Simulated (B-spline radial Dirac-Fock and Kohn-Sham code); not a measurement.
Cf⁷⁺: scattering cross sections and density moments

System: Cf⁷⁺, [Rn] 5f5.

Model: relativistic Hartree-Fock (Dirac-Fock) wave functions, averaged over the configuration. Program: a radial B-spline solver.

```
Sum of ⟨r⟩                          : 41.60 bohr
Sum of ⟨r²⟩                         : 36.98 bohr²
Sum of ⟨1/r⟩                        : 880.94 per bohr
Langevin diamagnetic susceptibility : -29.3 × 10⁻⁶ cm³/mol
Lamb shielding (α²/3)Σ⟨1/r⟩         : 15640 ppm
```

Coherent scattering is the Thomson cross section weighted by f₀², without anomalous dispersion; incoherent scattering is Klein-Nishina weighted by S. The Lamb formula is the non-relativistic shielding expression. Electron correlation is left out.

```csv
hν (keV),coherent (b),incoherent (b),incoherent per electron (b)
1,5404,0.5530,0.00608
2,5121,1.938,0.0213
10,2456,14.21,0.156
30,730.0,28.41,0.312
100,117.7,36.29,0.399
200,35.67,33.49,0.368
500,6.703,25.44,0.280
1000,1.788,18.95,0.208
```

Incoherent scattering overtakes coherent scattering between 200 and 500 keV.

Values without a named source are computed, but for edge energies of neutral atoms, which are taken from tables.
